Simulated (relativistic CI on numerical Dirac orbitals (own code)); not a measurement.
# Sensitivity of the levels of Ds⁹¹⁺ to α and to the nuclear radius

Computed by Dirac-Coulomb-Breit CI, KLI orbitals optimised for each configuration, derivatives by finite differences, unscaled Slater integrals, QED left out (own radial code, finite nucleus).

CI space (outside the closed core [Ne]): 3s²3p⁶3d, 3s²3p⁵3d², 3s²3p⁴3d³, 3s3p⁶3d², 3p⁶3d³, 3s3p⁵3d³, 3s²3p⁶4s, 3s²3p⁶4p. Levels of other configurations are missing.

With x = (α/α₀)² − 1 an excitation energy changes as ω = ω₀ + qx; K = 2q/ω₀ is the relative enhancement. Terms are leading LS components, so labels can repeat. The field-shift factor is F = δν/δ⟨r²⟩ for the transition from the lowest level.

Lowest level 3s²3p⁶3d ²D3/2.

```tsv
Level	ω₀ (cm⁻¹)	q (cm⁻¹)	K	F (GHz/fm²)
3s²3p⁵3d² ⁴D°3/2	3574246	448200	0.251	653
3s²3p⁵3d² ⁴D°1/2	3648736	473100	0.259	663
3s²3p⁵3d² ⁴F°5/2	3665650	433000	0.236	666
3s²3p⁵3d² ²G°7/2	3670937	406400	0.221	671
3s²3p⁶3d ²D5/2	3887644	4.084e+06	2.1	924
3s²3p⁵3d² ²P°3/2	4033483	488400	0.242	687
3s²3p⁴3d³ ²D3/2	7329074	936400	0.256	1430
3s²3p⁵3d² ⁴D°5/2	7367877	4.51e+06	1.22	1580
3s²3p⁵3d² ⁴G°9/2	7404917	4.464e+06	1.21	1620
3s²3p⁴3d³ ⁴P1/2	7405897	967000	0.261	1430
3s²3p⁴3d³ ²F7/2	7422216	901300	0.243	1450
3s²3p⁴3d³ ²F5/2	7426114	922100	0.248	1420
3s²3p⁵3d² ⁴F°7/2	7466454	4.489e+06	1.2	1610
```

At this charge energies of transitions that change n are usually good to better than 1 %, and those within a shell (Δn = 0) to a few per cent.
